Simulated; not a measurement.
Reactions of `[NH2][Ti]([OH])([F])[F]`.

Computed with an electronic-structure code on PBE0-D4/def2-TZVP structures; ΔE is electronic, products minus reactants. CBS: MP2 limit from def2 TZ/QZ plus the TZ coupled-cluster correction, frozen cores. This one scheme is used for every species. Functionals use def2-TZVPP. For Br, Se, Ti outer-core shells are correlated without core-valence functions, which leaves a few kJ/mol of doubt a bond. Scalar relativity is left out up to krypton. Each species was taken in one conformer, which may not be the lowest.

```csv
reaction,PBE0-D4 (eV),r2SCAN-D4 (eV),CCSD(T)/CBS(def2) (eV)
`[NH2][Ti]([OH])([F])[F]` + H–F → `[NH2][Ti]([F])([F])[F]` + H₂O,-0.47,-0.51,-0.40
`[NH2][Ti]([OH])([F])[F]` + H₂O → `[NH2][Ti]([OH])([OH])[F]` + H–F,0.53,0.57,0.47
`[NH2][Ti]([OH])([F])[F]` + H₂S → `[OH][Ti]([F])([F])[SH]` + NH₃,-0.29,-0.31,-0.23
`[NH2][Ti]([OH])([F])[F]` + `C[SeH]` → `C[Se][Ti]([OH])([F])[F]` + NH₃,-0.37,-0.40,-0.36
`[NH2][Ti]([OH])([F])[F]` + NH₃ → `[NH2][Ti]([NH2])([F])[F]` + H₂O,0.59,0.64,0.54
`[NH2][Ti]([OH])([F])[F]` + `O=C/C=C\O` → `[OH][Ti-]1([F])([F])[O]C=CC=[O+]1` + NH₃,-0.93,-1.03,-1.05
`[NH2][Ti]([OH])([F])[F]` + HCl → `[NH2][Ti]([OH])([F])[Cl]` + H–F,0.11,0.17,0.06
`[NH2][Ti]([OH])([F])[F]` + CH₄ → `[CH3][Ti]([NH2])([OH])[F]` + H–F,2.08,2.23,1.94
`[NH2][Ti]([OH])([F])[F]` + H₂O → `[OH][Ti]([OH])([F])[F]` + NH₃,-0.56,-0.61,-0.51
`[NH2][Ti]([OH])([F])[F]` + HBr → `[OH][Ti]([F])([F])[Br]` + NH₃,-0.87,-0.92,-0.83
```

Largest T1 diagnostic: 0.024, for `[OH][Ti]([F])([F])[SH]`.

Wall-clock times of runs on species here (2 to 13 atoms): PBE0-D4/def2-TZVPP single point (20 runs), 0.15 to 8 s each on 2 to 4 threads, plus one NVIDIA H100 GPU for 3 of the runs; PBE0-D4/def2-TZVP vibrational analysis (18 runs), 0.8 s to 1.7 min each on 2 to 4 threads, plus one NVIDIA H100 GPU for 3 of the runs. They ran on various AMD EPYC, Arm Neoverse and Intel Xeon processors (where recorded). Some hosts and some GPUs were shared, so the times are rough. The program was a development build.
